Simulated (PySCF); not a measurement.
Al(H)2(Me)(AsH3) (CH8AlAs), SMILES [AsH3].[AlH2][CH3] (of its parts, which are bonded in the computed structure), neutral, multiplicity 1. Atoms are numbered in the order given.

```xyz
11

Al     0.7820    -1.3830     0.0000
H      1.6027    -1.2326     1.3707
H      1.6027    -1.2326    -1.3707
C     -0.9307    -2.3644     0.0000
H     -0.7328    -3.4509     0.0000
H     -1.5443    -2.1572    -0.8923
H     -1.5443    -2.1572     0.8923
As    -0.0910     1.1177     0.0000
H     -0.9450     1.6396     1.1331
H     -0.9450     1.6396    -1.1331
H      0.9273     2.2332     0.0000
```

Coordinates come from a PBE0-D3(BJ)/def2-SVP optimisation.

These are IEF-PCM-B3LYP/def2-SVP in PySCF values and carry that method's errors.

The values are the electrostatic part of the solvation free energy, E(continuum) − E(gas) at the gas-phase geometry, in a cavity of scaled van der Waals radii (PySCF's table); cavitation and dispersion terms are not included. A continuum can't describe solvent molecules that bind to the metal. In vacuum the orbital gap is 6.88 eV. The dipole moment in vacuum is 3.65 D.

Q: Estimate the values in water (ε = 78.36), acetone (ε = 20.49), ethylethanoate (ε = 5.99). (The exact figures need the calculation; the answer reports its results.)

A: 
```tsv
solvent	ε	ΔG(elec) (kcal/mol)	dipole (D)	gap (eV)
water	78.36	-6.5	4.81	7.50
acetone	20.49	-6.1	4.75	7.47
ethylethanoate	5.99	-5.0	4.55	7.39
```
